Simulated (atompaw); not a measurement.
S: PAW (atompaw) pseudisation with PBEsol, scalar-relativistic reference atom.

```json
{
  "Element": "S",
  "Generator": "atompaw 4.2.0.5",
  "Type": "PAW",
  "Functional": "PBEsol",
  "Relativity": "scalar-relativistic",
  "Frozen core": "[Ne]",
  "Valence charge": "6",
  "Reference configuration": "3s2 3p4",
  "Partial waves": "3s (bound): rc 1.95 bohr; 3s channel at -0.55 Ry: rc 1.95 bohr; 3p (bound): rc 1.80 bohr; 3p channel at 0.35 Ry: rc 1.95 bohr; 3d channel at -0.15 Ry: rc 1.95 bohr",
  "Local potential": "bessel scheme, radius 1.30 bohr",
  "Core correction": "smooth core density matched at 1.10 bohr",
  "Augmentation charge": "gaussian compensation charge, radius 1.60 bohr; PAW radius 1.95 bohr; waves and projectors: modrrkj vanderbiltortho"
}
```

Question: Does the generator finish with these settings?

Answer: No. atompaw 4.2.0.5 stopped with "atompaw: The overlap operator has at least one negative eigenvalue!": the overlap operator built from these waves and projectors is not positive definite.

Cost: the atompaw run behind this lasted 1.4 s of wall time on one thread (processor not recorded).
